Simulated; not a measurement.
Coulomb parameter of the 5f shell of the fermium ion Fm2+ in the model configuration [Rn] 5f11 7p1, as a second difference U = [E(n + 0.5) + E(n - 0.5) - 2 E(n)] / (0.5)^2 with all orbitals relaxed. "Bare": the charge of the atom changes with n. "Screened": the 7p shell takes up the change at fixed total charge, which measures U(5f,5f) + U(7p,7p) - 2 U(5f,7p). Method: scalar-relativistic Kohn-Sham, PBE, spin-unpolarised, spherical densities, finite nucleus; Fermi nuclear charge, rms radius 5.89 fm (estimated from 0.836 A^(1/3) + 0.57 fm); computed with a radial shooting solver on a logarithmic mesh with Libxc functionals.

case	configuration	E - E(n) (eV)
start	[Rn] 5f11 7p1	0.000
bare +0.5	[Rn] 5f11.5 7p1	-11.995
bare -0.5	[Rn] 5f10.5 7p1	15.730
screened +0.5	[Rn] 5f11.5 7p0.5	-6.915
screened -0.5	[Rn] 5f10.5 7p1.5	8.465

U(bare) = 14.941 eV, U(screened by 7p) = 6.200 eV, against the Slater integral F0(5f,5f) = 23.331 eV with frozen orbitals.

Timing: 5 timed runs behind this needed 0.15 to 0.17 s of wall time each (median 0.15 s), on one thread (processor not recorded).
